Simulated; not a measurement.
Reactions of `[SiH3]B[SiH2][SiH3]`.

Gas-phase electronic energies from the program, PBE0-D4/def2-TZVP geometries. CCSD(T)/CBS adds triple-zeta CCSD(T) − MP2 to the extrapolated MP2 energy (def2 sets, frozen cores). This one scheme is used for every species. DFT in def2-TZVPP. For Ga outer-core shells are correlated without core-valence functions, which leaves a few kJ/mol of doubt a bond. Scalar relativity is left out up to krypton. One conformer a species, not always the lowest.

```csv
reaction,CCSD(T)/CBS(def2) (eV)
`[SiH3]B[SiH2][SiH3]` + `CNC` → `CN(C)B[SiH3]` + `[SiH3][SiH3]`,-1.74
`[SiH3]B[SiH2][SiH3]` + `FC1CO1` → `F[C@H]1O[C@H]1[SiH3]` + `B[SiH2][SiH3]`,?
`[SiH3]B[SiH2][SiH3]` + CH₃SH → `CS[SiH3]` + `B[SiH2][SiH3]`,-0.65
`[SiH3]B[SiH2][SiH3]` + `[SiH3]C#CS` → `[SiH3]C#CS[SiH3]` + `B[SiH2][SiH3]`,-0.70
`[SiH3]B[SiH2][SiH3]` + `CC(=N)[SiH3]` → `C/C([SiH3])=N\[SiH3]` + `[SiH3]B[SiH3]`,?
`[SiH3]B[SiH2][SiH3]` + `[OH][GaH2]` → `[SiH3][O][GaH2]` + `[SiH3]B[SiH3]`,-0.89
```

(1) Fill in the missing values. (An estimate is asked.)

Largest T1 diagnostic: 0.015, for `[SiH3]B[SiH2][SiH3]`.

## Answers

(1) The program gave: `[SiH3]B[SiH2][SiH3]` + `FC1CO1` → `F[C@H]1O[C@H]1[SiH3]` + `B[SiH2][SiH3]`: +0.03 eV; `[SiH3]B[SiH2][SiH3]` + `CC(=N)[SiH3]` → `C/C([SiH3])=N\[SiH3]` + `[SiH3]B[SiH3]`: -0.11 eV.

Wall times of runs on species here (5 to 15 atoms): PBE0-D4/def2-TZVPP single point (16 runs), 0.35 to 3.8 s each; PBE0-D4/def2-TZVP vibrational analysis (11 runs), 7.5 s to 3.3 min each. They ran on 2 to 4 threads of various Arm Neoverse and Intel Xeon processors (where recorded). Some hosts were shared, so the times are rough. The program was a development build.
